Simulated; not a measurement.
Reactions of CH8N2Si, SMILES `NCN[SiH3]`.

Calculated with an electronic-structure code (gas phase, PBE0-D4/def2-TZVP geometries, no zero-point term in ΔE). CCSD(T)/CBS is the MP2 limit (def2-TZVPP, def2-QZVPP) plus CCSD(T) − MP2 in def2-TZVPP, frozen cores. This one scheme is used for every species. Functionals use def2-TZVPP. B3LYP here is the variant with VWN-RPA as its local correlation; programs differ in this. Triplets are unrestricted, without spin–orbit coupling. Each species was taken in one conformer, which may not be the lowest.

| reaction | CCSD(T)/CBS(def2) (eV) |
| --- | --- |
| `NCN[SiH3]` + `C#CC` → `C#CC[SiH3]` + `NCN` | 0.52 |
| `NCN[SiH3]` + `C=N` → `C=NCN[SiH3]` + NH₃ | -0.24 |
| `NCN[SiH3]` + `OC(O)[SiH3]` → `OC([SiH3])O[SiH3]` + `NCN` | -0.40 |
| `NCN[SiH3]` → `[CH2]` (triplet) + `NN[SiH3]` | ? |

**Question.** Fill in the missing values. (Estimate.)

**Answer.** The calculation gave: `NCN[SiH3]` → `[CH2]` (triplet) + `NN[SiH3]`: +5.43 eV.

Largest T1 diagnostic: 0.013, for `OC([SiH3])O[SiH3]`.

Wall times of runs on species here: PBE0-D4/def2-TZVP vibrational analysis (8 runs), 1.9 s to 2.6 min each. They ran on 2 to 4 threads of various AMD EPYC and Arm Neoverse processors (where recorded). Some shared hosts; development build.
